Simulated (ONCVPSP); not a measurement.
## PBE ONCV dataset for Sc (Z = 21), scalar-relativistic all-electron reference.

ONCVPSP 4.0.1 was run on this input:

```
# ATOM AND REFERENCE CONFIGURATION
# atsym  z   nc   nv     iexc    psfile
  Sc 21.00    5    2        4      upf
#
#   n    l    f
    1    0    2.00
    2    0    2.00
    2    1    6.00
    3    0    2.00
    3    1    6.00
    3    2    1.00
    4    0    2.00
#
# PSEUDOPOTENTIAL AND OPTIMIZATION
# lmax
    2
#
#   l,   rc,      ep,       ncon, nbas, qcut
    0    2.45    0.00    4    7    2.50
    1    2.40    0.42    5    9    3.10
    2    2.85    0.00    5   10    5.20
#
# LOCAL POTENTIAL
# lloc, lpopt,  rc(5),   dvloc0
    1    5    2.40    0.00
#
# VANDERBILT-KLEINMAN-BYLANDER PROJECTORs
# l, nproj, debl
    0    2    1.00
    1    0    2.40
    2    2    1.10
#
# MODEL CORE CHARGE
# icmod, fcfact, rcfact
    3    3.25    1.15
#
# LOG DERIVATIVE ANALYSIS
# epsh1, epsh2, depsh
   -2.00    5.00    0.02
#
# OUTPUT GRID
# rlmax, drl
    6.00    0.01
#
# TEST CONFIGURATIONS
# ncnf
    4
# nvcnf
#   n    l    f
    2
    3    2    1.00
    4    0    1.00
#
    2
    3    2    1.00
    4    0    0.00
#
    2
    3    2    1.00
    4    0    1.50
#
    3
    3    2    1.00
    4    0    0.00
    4    1    2.00
#
```

Command:

```bash
oncvpsp.x < Sc.dat > Sc.out
```

The program printed (shortened: citation, most of the input echo, consistency checks and plot data are left out):

```
ONCVPSP  (Optimized Norm-Conservinng Vanderbilt PSeudopotential)
scalar-relativistic version 4.0.1

#   n    l    f        energy (Ha)
    1    0    2.00    -1.6159673E+02
    2    0    2.00    -1.7431266E+01
    2    1    6.00    -1.4268282E+01
    3    0    2.00    -2.0226482E+00
    3    1    6.00    -1.2356802E+00
    3    2    1.00    -1.1882432E-01
    4    0    2.00    -1.5372740E-01

Reference configufation results
  iterations    25
  all-electron total energy (Ha)   -7.64056381D+02

Begin loop to  construct optimized pseudo wave functions
and semi-local pseudopoentials for all angular momenta

   Wellstate for l =  0  n =  5
     eigenvalue =   0.8463
     asymptotic potential =   1.3463
     half-point radius =  4.3478

Calculating optimized projector #   1

 for l=   0

    Fraction of norm inside rc  0.165640
    Optimizing pswf for qcut=   2.50 a_B^-1,  ecut=   3.13 Ha
    Residual kinetic energy error=  3.38D-04 Ha

    Energy error per electron        Cutoff
         Ha          eV             Ha
         0.01000     0.27211        1.20
         0.00100     0.02721        2.37
         0.00010     0.00272       15.95
         0.00001     0.00027       21.05

Calculating optimized projector #   2

 for l=   0

    Fraction of norm inside rc  0.267490
    Optimizing pswf for qcut=   2.50 a_B^-1,  ecut=   3.13 Ha
    Residual kinetic energy error=  2.34D-02 Ha

    Energy error per electron        Cutoff
         Ha          eV             Ha
         0.01000     0.27211        3.54
         0.00100     0.02721        5.21
         0.00010     0.00272       14.53
         0.00001     0.00027       28.58

   Wellstate for l =  1  n =  5
     eigenvalue =   0.4200
     asymptotic potential =   0.9200
     half-point radius =  7.1142

Calculating optimized projector #   1

 for l=   1

    Fraction of norm inside rc  0.124846
    Optimizing pswf for qcut=   3.10 a_B^-1,  ecut=   4.82 Ha
    Residual kinetic energy error=  6.81D-03 Ha

    Energy error per electron        Cutoff
         Ha          eV             Ha
         0.01000     0.27211        2.09
         0.00100     0.02721       36.43
         0.00010     0.00272       45.08
         0.00001     0.00027       49.69

   Wellstate for l =  2  n =  5
     eigenvalue =   0.9812
     asymptotic potential =   1.4812
     half-point radius =  5.4852

Calculating optimized projector #   1

 for l=   2

    Fraction of norm inside rc  0.836713
    Optimizing pswf for qcut=   5.21 a_B^-1,  ecut=  13.55 Ha
    Residual kinetic energy error=  4.72D-05 Ha

    Energy error per electron        Cutoff
         Ha          eV             Ha
         0.01000     0.27211        9.41
         0.00100     0.02721       11.29
         0.00010     0.00272       13.49
         0.00001     0.00027       34.15

Calculating optimized projector #   2

 for l=   2

    Fraction of norm inside rc  0.284909
    Optimizing pswf for qcut=   5.21 a_B^-1,  ecut=  13.55 Ha
    Residual kinetic energy error=  6.37D-04 Ha

    Energy error per electron        Cutoff
         Ha          eV             Ha
         0.01000     0.27211       10.76
         0.00100     0.02721       13.46
         0.00010     0.00272       35.90
         0.00001     0.00027       56.24

Construct Vanderbilt / Kleinmman-Bylander projectors

B matrix Hermiticity error, ll=   0
   1   2    3.1404E-05

  Orthonormal projector coefficients -4.8016E+01 -4.9332E+00

B matrix Hermiticity error, ll=   2
   1   2   -4.0619E-05

  Orthonormal projector coefficients -5.0642E+00 -2.5752E+00

Model core correction analysis
  based on d2Exc/dn_idn_j

d2excae - all-electron derivatives

   -2.146086D-02   -1.129068D-02
   -1.128688D-02   -2.936797D-02

d2excps - pseudofunction derivatives with no core correction

   -8.692610D-02   -1.591821D-02
   -1.592784D-02   -3.113951D-02

rms 2nd derivative error    3.290816E-02

rmatch, rhocmatch    2.1822    0.1464

Teter function model core charge with specified parameters

d2excps - pseudofunction derivatives with core correction

   -6.617474D-02   -1.430858D-02
   -1.430432D-02   -3.091405D-02

rms 2nd derivative error    2.247184E-02

Pseudoatom total energy   -1.598925

Diagnostic tests using Vanderbilt-Kleinman-Bylander pseudopotentials
  1 or more projectors used as specified by nproj input data

   l    rcore       rmatch      e in        delta e   norm test  slope test

   0   2.4595378   2.5342147  -0.1537274   0.0000001   1.0000167   1.0000143
run_diag: lschvkbbe ERROR   2   1   0  60  8.46272607E-01  7.11645346E-01
   0   2.4595378   2.5342147   0.8462726  -0.1346273   3.3541505   4.7109932

   1   2.4013838   2.4742950   0.4200000   0.0000020   1.0000011   1.0000011

   2   2.8562947   2.9430180  -0.1188243  -0.0000001   1.0000405   1.0000431
   2   2.8562947   2.9430180   0.9811757   0.0000058   1.0000313   1.0000313

 Testing for bound ghosts
   n   l    E NL Schr. Eq   E Basis Diag.   E Cutoff

       0                       -0.632164     30.65  WARNING - GHOST(-)
   1   0       -0.153727       -0.142370     30.65

   3   2       -0.118824       -0.117725     67.96

 Testing for highly-localized positive-energy ghosts
       l    <radius>/rc     E Basis Diag.   E Cutoff

Test configuration 0

   n   l     f        eae           eps        diff
   1   0  2.0000 -161.59672778
   2   0  2.0000  -17.43126625
   2   1  6.0000  -14.26828191
   3   0  2.0000   -2.02264824
   3   1  6.0000   -1.23568018
   3   2  1.0000   -0.11882432   -0.11882443   -1.05D-07
   4   0  2.0000   -0.15372740   -0.15372731    8.63D-08

    Total energies and differences
      AE_ref= -7.64056381D+02  AE_tst= -7.64056381D+02  dif=  0.00D+00
      PS_ref= -1.59892500D+00  PS_tst= -1.59892500D+00  dif=  2.18D-14
      PSP excitation error= -2.18D-14

Test configuration 1

   n   l     f        eae           eps        diff
   1   0  2.0000 -161.85843306
   2   0  2.0000  -17.68871219
   2   1  6.0000  -14.52609926
   3   0  2.0000   -2.27982166
   3   1  6.0000   -1.49277546
   3   2  1.0000   -0.36630113   -0.36818400   -1.88D-03
   4   0  1.0000   -0.35748841   -0.35586411    1.62D-03

    Total energies and differences
      AE_ref= -7.64056381D+02  AE_tst= -7.63802925D+02  dif=  2.53D-01
      PS_ref= -1.59892500D+00  PS_tst= -1.34589827D+00  dif=  2.53D-01
      PSP excitation error=  4.30D-04

Test configuration 2

   n   l     f        eae           eps        diff
   1   0  2.0000 -162.17493495
   2   0  2.0000  -17.99960394
   2   1  6.0000  -14.83746569
   3   0  2.0000   -2.58722222
   3   1  6.0000   -1.79893168
   3   2  1.0000   -0.65823575   -0.65629100    1.94D-03

    Total energies and differences
      AE_ref= -7.64056381D+02  AE_tst= -7.63333718D+02  dif=  7.23D-01
      PS_ref= -1.59892500D+00  PS_tst= -8.83803506D-01  dif=  7.15D-01
      PSP excitation error=  7.54D-03

Test configuration 3

   n   l     f        eae           eps        diff
   1   0  2.0000 -161.72020870
   2   0  2.0000  -17.55280056
   2   1  6.0000  -14.38998666
   3   0  2.0000   -2.14438724
   3   1  6.0000   -1.35748224
   3   2  1.0000   -0.23648161   -0.23751049   -1.03D-03
   4   0  1.5000   -0.25241518   -0.25213831    2.77D-04

    Total energies and differences
      AE_ref= -7.64056381D+02  AE_tst= -7.63955161D+02  dif=  1.01D-01
      PS_ref= -1.59892500D+00  PS_tst= -1.49774792D+00  dif=  1.01D-01
      PSP excitation error=  4.27D-05

Test configuration 4

   n   l     f        eae           eps        diff
   1   0  2.0000 -161.68999184
   2   0  2.0000  -17.52171674
   2   1  6.0000  -14.35881447
   3   0  2.0000   -2.11398159
   3   1  6.0000   -1.32644165
   3   2  1.0000   -0.19862704   -0.20034265   -1.72D-03
   4   1  2.0000   -0.09214693   -0.09334955   -1.20D-03

    Total energies and differences
      AE_ref= -7.64056381D+02  AE_tst= -7.63847857D+02  dif=  2.09D-01
      PS_ref= -1.59892500D+00  PS_tst= -1.39724137D+00  dif=  2.02D-01
      PSP excitation error=  6.84D-03
```

Note: ghosts flagged at negative energy: s at -17.2 eV; no localised positive-energy state flagged. A true bound ghost makes a file unfit for plane-wave use.

The run took about 3.1 s on one core of a shared server CPU.
